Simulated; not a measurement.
The numbers below are computed, except where a source is named.
All-electron atom: Bk15+ in [Hg] 5f2. Code: a radial shooting solver on a logarithmic mesh with Libxc functionals. Model: scalar-relativistic Kohn-Sham, BLYP, spin-unpolarised, spherical densities, finite nucleus; Fermi nuclear charge, rms radius 5.82 fm (estimated from 0.836 A^(1/3) + 0.57 fm).

Normalised radial functions P(r) = r R(r), r in bohr:

r               5s       6s
0.000784    0.1571   0.0852
0.0009054   0.1715   0.0930
0.001037    0.1858   0.1007
0.001198    0.2016   0.1093
0.001373    0.2171   0.1177
0.001585    0.2339   0.1268
0.001816    0.2498   0.1354
0.002097    0.2664   0.1444
0.002403    0.2813   0.1525
0.002775    0.2957   0.1603
0.003179    0.3073   0.1666
0.003672    0.3165   0.1716
0.004207    0.3213   0.1742
0.004858    0.3208   0.1739
0.005566    0.3138   0.1701
0.006428    0.2978   0.1614
0.007364    0.2731   0.1479
0.008505    0.2352   0.1273
0.009744    0.1871   0.1012
0.01125     0.1224   0.0660
0.01289     0.0484   0.0258
0.01489    -0.0421  -0.0233
0.01706    -0.1360  -0.0742
0.0197     -0.2386  -0.1298
0.02257    -0.3311  -0.1798
0.02607    -0.4132  -0.2242
0.02986    -0.4638  -0.2513
0.03449    -0.4747  -0.2567
0.03951    -0.4327  -0.2333
0.04563    -0.3248  -0.1739
0.05228    -0.1631  -0.0854
0.06038     0.0580   0.0351
0.06917     0.2872   0.1593
0.07989     0.5074   0.2775
0.09153     0.6438   0.3487
0.1057      0.6598   0.3524
0.1211      0.5221   0.2714
0.1399      0.2173   0.0994
0.1602     -0.1720  -0.1150
0.1851     -0.5909  -0.3378
0.212      -0.8743  -0.4755
0.2448     -0.9391  -0.4786
0.2805     -0.7226  -0.3206
0.324      -0.2278  -0.0126
0.3712      0.3814   0.3282
0.4286      1.0065   0.6162
0.4911      1.4268   0.7094
0.5672      1.5945   0.5552
0.6498      1.4898   0.1912
0.7504      1.1845  -0.3188
0.8597      0.8280  -0.7767
0.9929      0.4870  -1.0973
1.138       0.2536  -1.1770
1.314       0.1067  -1.0400
1.505       0.0392  -0.7822
1.738       0.0109  -0.4852
1.991       0.0026  -0.2599
2.3         0.0004  -0.1097
2.635       0.0001  -0.0388
3.043       0.0000  -0.0099
3.486       0.0000  -0.0021

5s: eigenvalue -659.25 eV, 4 radial nodes at r = 0.0140, 0.0583, 0.151, 0.342 bohr, <r> = 0.595 bohr, 90 % of the charge inside 0.837 bohr. 6s: eigenvalue -291.28 eV, 5 radial nodes at r = 0.0139, 0.0580, 0.149, 0.326, 0.687 bohr, <r> = 1.14 bohr, 90 % of the charge inside 1.58 bohr.

Time and hardware: the calculation behind this needed 0.12 s on one thread (processor not recorded).
